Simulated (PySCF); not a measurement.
## Simulated characterisation data

- PBE0/pcSseg-1 with gauge-including orbitals
- J: B3LYP/pcJ-1 (spin–dipole term left out of most H,H and C,H couplings)
- coordinates at the PBE0-D3(BJ)/def2-SVP level
- code: PySCF 2.14.0 with density-fitted response routines
- isolated molecule, averaged over atoms made equivalent by symmetry, fast rotation or ring inversion, relativity neglected, one computed conformer

Chemical shifts δ = σref − σ; ¹H (σref 31.27) and ¹³C (σref 184.41) vs TMS, all at this level. Multiplet labels drop J under 1 Hz and among equivalent protons, and merge close values. Unscaled 3J(H,H) run several per cent high. Where no couplings were computed, multiplicities follow the n + 1 count of equivalent neighbours, and m marks all less simple cases (inequivalent or close neighbours, rings, F or P nearby). Shifts are as computed. Against solution values, carbons near 30 ppm lie about +2 ppm off and those near 130 ppm about +5 ppm. Of 1211 compounds with measured shifts, 218 miss one by over three times the rms of a fit or turn the order of signals round; such compounds aren't used in these exercises.

**1.** `COC(OC)C(C)C`, C₆H₁₄O₂. ¹H NMR (400 MHz, computed): δ 3.54 (d, 1H), 3.25 (s, 6H), 1.54 (m, 1H), 0.89 (d, 6H). ¹³C{¹H} NMR (computed): δ 110.4 (CH), 54.8 (CH3), 30.0 (CH), 16.8 (CH3).

**2.** `C=C=C=CC=O`, C₅H₄O. ¹H NMR (400 MHz, computed): δ 9.36 (m, 1H), 6.32 (m, 1H), 6.16 (m, 2H). ¹³C{¹H} NMR (computed): δ 202.0 (C), 190.6 (CH), 183.5 (C), 119.8 (CH), 113.8 (CH2).

Wall times: B3LYP/pcJ-1 indirect spin-spin coupling (10 atoms), 19 s; PBE0/pcSseg-1 NMR shielding (2 runs, 10 to 22 atoms), 8.6 to 74 s each. They ran on one thread of Arm Neoverse N1 (where recorded). The times give a sense of scale, and aren't a controlled comparison. Some hosts were shared with other jobs.
